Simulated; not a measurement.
Gas-phase electronic energies from the program, PBE0-D4/def2-TZVP geometries. CCSD(T)/CBS is the MP2 limit (def2-TZVPP, def2-QZVPP) plus CCSD(T) − MP2 in def2-TZVPP, frozen cores. This one scheme is used for every species. Functionals use def2-TZVPP. B3LYP here is the variant with VWN-RPA as its local correlation; programs differ in this. One conformer a species, not always the lowest.

Reaction (ligand exchange at the Si–N bond): `F[SiH](F)N[SiH3]` + `CO[SiH2]S` → `CO[SiH2]S[SiH](F)F` + `N[SiH3]`

`F[SiH](F)N[SiH3]`:

Z-matrix (Å, degrees):
```
Si
F 1 1.587
N 1 1.693 2 110.1
F 1 1.588 2 104.4 3 120.5
H 1 1.469 2 110.4 3 -122.7
Si 3 1.735 1 128.6 2 -134.9
H 3 1.012 1 115.8 2 47.7
H 6 1.486 3 110.9 1 122.8
H 6 1.483 3 106.8 1 3.0
H 6 1.486 3 111.3 1 -116.8
```

`CO[SiH2]S`:

Cartesian coordinates in Å:
```
C -0.315 1.639 -0.167
O -0.602 0.332 0.278
Si 0.206 -0.984 -0.272
S -0.330 -2.686 0.872
H -0.858 2.341 0.468
H 0.756 1.865 -0.098
H -0.637 1.787 -1.204
H 1.666 -0.714 -0.193
H -0.172 -1.323 -1.668
H 0.287 -2.257 1.986
```

`CO[SiH2]S[SiH](F)F`:

Cartesian coordinates in Å:
```
C 1.658 -0.720 -0.742
O 0.809 0.397 -0.564
Si -0.660 0.593 -1.257
S -1.974 1.355 0.250
Si -1.051 0.355 1.860
F -0.819 -1.181 1.523
F -2.074 0.416 3.069
H 1.086 -1.637 -0.916
H 2.252 -0.846 0.164
H 2.333 -0.554 -1.586
H -0.649 1.609 -2.336
H -1.133 -0.715 -1.776
H 0.223 0.927 2.313
```

`N[SiH3]`:

Cartesian coordinates in Å:
```
N -0.323 -1.015 0.063
Si 0.183 0.629 0.072
H 0.354 -1.743 -0.099
H -1.212 -1.260 -0.342
H 1.370 0.737 0.959
H 0.565 1.203 -1.254
H -0.938 1.449 0.601
```

```tsv
level	ΔE (kJ/mol)	difference from CCSD(T)/CBS
PBE-D4	3.9	-11.0
r2SCAN-D4	9.0	-5.9
PBE0-D4	7.3	-7.6
B3LYP-D4	12.3	-2.6
ωB97X-V	12.4	-2.5
ωB97M-V	12.2	-2.7
B2PLYP	18.7	3.8
PBE	9.2	-5.7
r2SCAN	10.5	-4.4
PBE0	12.1	-2.8
B3LYP	20.8	5.9
HF/def2-TZVPP	30.3	15.4
MP2/def2-TZVPP	14.1	-0.8
SCS-MP2/def2-TZVPP	18.5	3.6
CCSD/def2-TZVPP	21.4	6.5
CCSD(T)/def2-TZVPP	18.3	3.4
HF/def2-QZVPP	31.5	16.6
MP2/def2-QZVPP	12.6	-2.3
SCS-MP2/def2-QZVPP	17.1	2.2
HF/CBS(def2)	31.7	16.8
MP2/CBS(def2)	10.7	-4.2
CCSD/CBS(def2)	18.0	3.1
CCSD(T)/CBS	14.9	0
```

Largest T1 diagnostic among the species: 0.012.

In def2-TZVPP, CCSD(T) changes the Hartree–Fock value by −11.9 kJ/mol (the triples alone add −3.1 kJ/mol) and MP2 changes it by −16.2 kJ/mol. The D4 term adds −8.4 kJ/mol with B3LYP and −4.8 kJ/mol with PBE0; it sums over pairs of atoms, weighted by their polarisabilities, and B3LYP, whose exchange is more repulsive, gets the larger term.

CCSD(T)/CBS has its own doubt, a few kJ/mol and more with outer-core shells, so smaller differences from it don't rank the levels.

Wall-clock times of runs on species here (7 to 13 atoms): PBE-D4/def2-TZVPP single point (4 runs), 0.65 to 3.6 s each on 2 to 4 threads, plus one NVIDIA H100 GPU for one of the runs; r2SCAN-D4/def2-TZVPP single point (4 runs), 1.2 to 5.5 s each on 2 to 4 threads, plus one NVIDIA H100 GPU for one of the runs; B97M-V/def2-TZVPP single point (2 runs), 2 to 9 s each on 2 to 4 threads; wB97M-V/def2-TZVPP single point (4 runs), 2.3 to 12 s each on 2 to 4 threads, plus one NVIDIA H100 GPU for one of the runs; PBE0-D4/def2-TZVP relaxation (4 runs), 4 s to 3.5 min each on 2 to 4 threads, plus one NVIDIA H100 GPU for 2 of the runs; CCSD(T)/def2-QZVPP single point (2 runs), 14 to 49 s each on 2 to 4 threads, plus one NVIDIA H100 GPU for one of the runs. They ran on AMD EPYC 7R13 or Arm Neoverse V2. The hosts and some GPUs were shared, and the program was a development build.
